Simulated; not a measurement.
A set of 12 reactions (group exchange), with CCSD(T)/CBS values in kJ/mol:

```json
{"reaction": "`[BH2][GeH2][SiH3]` + `[NH2][SnH3]` → `[BH2][SnH2][NH2]` + `[SiH3][GeH3]`", "ΔE": "6.0"}
{"reaction": "`N[SiH](Br)C=O` + CH₄ → `C[SiH](N)Br` + `C=O`", "ΔE": "-15.3"}
{"reaction": "`N#CC=C=O` + `C1=CCCC1` → `N#CC1=CCCC1` + `C=C=O`", "ΔE": "-26.2"}
{"reaction": "`C=N[C](=C)[GeH3]` + `COC=O` → `O=C[O][GeH3]` + `C=NC(=C)C`", "ΔE": "-102.6"}
{"reaction": "`C/C(F)=[CH]/[GeH3]` + `CC` → `C[CH2][GeH3]` + `C=C(C)F`", "ΔE": "11.7"}
{"reaction": "`[SiH3]N1[SiH2]P1` + `CC#N` → `N#CC[SiH3]` + `N1[SiH2]P1`", "ΔE": "80.1"}
{"reaction": "`CC1(F)BO1` + `CO[SiH]` → `CO[Si]C` + `FC1BO1`", "ΔE": "-16.4"}
{"reaction": "`B[CH2][GaH2]` + `CBO` → `BCCBO` + `[GaH3]`", "ΔE": "94.1"}
{"reaction": "`OC(F)CF` + `FCF` → `OC(CF)C(F)F` + H–F", "ΔE": "-31.7"}
{"reaction": "`CC[SiH2]C#N` + `[GaH3]` → `N#C[SiH2][GaH2]` + `CC`", "ΔE": "-22.9"}
{"reaction": "`C[Si](F)(Cl)C#N` + `C=C` → `C=C[Si](C)(F)Cl` + `C#N`", "ΔE": "24.5"}
{"reaction": "`C/N=C(/F)Cl` + `C=CC(C)C` → `C=C(C)C(C)C` + `N=C(F)Cl`", "ΔE": "-32.0"}
```

Computed with an electronic-structure code on PBE0-D4/def2-TZVP structures; ΔE is electronic, products minus reactants. CBS: MP2 limit from def2 TZ/QZ plus the TZ coupled-cluster correction, frozen cores. This one scheme is used for every species. Double bonds are as drawn, so ΔE can hold a change between cis and trans. Functionals use def2-TZVPP. B3LYP here is the variant with VWN-RPA as its local correlation; programs differ in this. Elements past krypton have def2 core potentials. For Br, Ga, Ge, Sn outer-core shells are correlated without core-valence functions, which leaves a few kJ/mol of doubt a bond. Scalar relativity is left out up to krypton. One conformer a species, not always the lowest.

Give the mean, mean absolute and largest difference (level minus CCSD(T)/CBS, kJ/mol) for: PBE-D4, PBE0-D4, B3LYP-D4, ωB97M-V, B2PLYP, PBE, r2SCAN, B3LYP, MP2/def2-TZVPP, SCS-MP2/def2-TZVPP, CCSD(T)/def2-TZVPP, SCS-MP2/def2-QZVPP, MP2/CBS(def2), CCSD/CBS(def2). (Estimate.)

The program gave:
```
             level  mean  mean absolute  largest
            PBE-D4   1.3            5.0     15.6
           PBE0-D4   0.3            3.1     11.2
          B3LYP-D4   2.3            3.7     17.1
           ωB97M-V   0.5            3.1     10.6
            B2PLYP   2.2            3.6     16.3
               PBE   1.9            6.2     21.0
            r2SCAN   1.9            4.1     16.7
             B3LYP   3.1            5.5     25.4
    MP2/def2-TZVPP   0.3            2.8     -7.4
SCS-MP2/def2-TZVPP   1.3            3.5     -7.0
CCSD(T)/def2-TZVPP   0.6            1.5      4.9
SCS-MP2/def2-QZVPP   0.8            3.0     -7.1
     MP2/CBS(def2)  -0.3            2.9     -6.1
    CCSD/CBS(def2)  -0.2            1.2     -2.6
```

The largest T1 diagnostic in the set is 0.017, for `N#CC=C=O` (customary mark 0.02).

CCSD(T)/CBS is a level of theory with its own doubt, and the functionals carry their triple-zeta basis error, so these figures describe this set and don't rank the functionals.

Wall times of runs on species here (2 to 18 atoms): PBE-D4/def2-TZVPP single point (46 runs), 0.2 to 16 s each on 2 to 8 threads, plus one NVIDIA H100 GPU for 3 of the runs; B3LYP-D4/def2-TZVPP single point (46 runs), 0.25 to 15 s each on 2 to 8 threads, plus one NVIDIA H100 GPU for 3 of the runs; wB97M-V/def2-TZVPP single point (46 runs), 0.55 to 19 s each on 2 to 8 threads, plus one NVIDIA H100 GPU for 3 of the runs; PBE0-D4/def2-TZVP relaxation (46 runs), 0.76 s to 2.6 min each on 2 to 8 threads, plus one NVIDIA H100 GPU for 5 of the runs; CCSD(T)/def2-QZVPP single point (12 runs), 0.75 s to 4.8 min each on 2 to 4 threads, plus one NVIDIA H100 GPU for 3 of the runs; PBE0-D4/def2-TZVP vibrational analysis (38 runs), 1.2 s to 3.8 min each on 2 to 8 threads, plus one NVIDIA H100 GPU for 2 of the runs. They ran on various AMD EPYC, Arm Neoverse and Intel Xeon processors (where recorded). Some hosts and some GPUs were shared, and the program was a development build.
